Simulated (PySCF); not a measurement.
Aza analogues, biphenyl 2N. All species are isolated molecules in the gas phase. One relaxed conformer stands for each flexible species; it need not be the lowest. Strings in code marks are SMILES.

The four lowest singlet excitations (Tamm–Dancoff). Computed with TPSSh-D3(BJ)/def2-TZVP // B3LYP-D3(BJ)/def2-SVP (PySCF 2.14.0). Excitations are Tamm–Dancoff values on a coarser integration grid. The basis has no diffuse functions, so Rydberg states are missing or too high.

```tsv
state	energy (eV)	wavelength (nm)	oscillator strength
S1	3.96	313	0.001
S2	4.16	298	0.001
S3	4.61	269	0.029
S4	4.68	265	0.000
```

Question: Which member gives these states?
A) `c1ccc(-c2ccncc2)nc1` (N–C–C–C torsion 1°)
B) `c1ccc(-c2ccccc2)cc1` (C–C–C–C torsion 37°)
C) `c1cc(-c2ccncc2)ccn1` (C–C–C–C torsion 34°)
D) `c1cncc(-c2cccnc2)c1` (C–C–C–C torsion 37°)

Answer: A, `c1ccc(-c2ccncc2)nc1` (N–C–C–C torsion 1°)
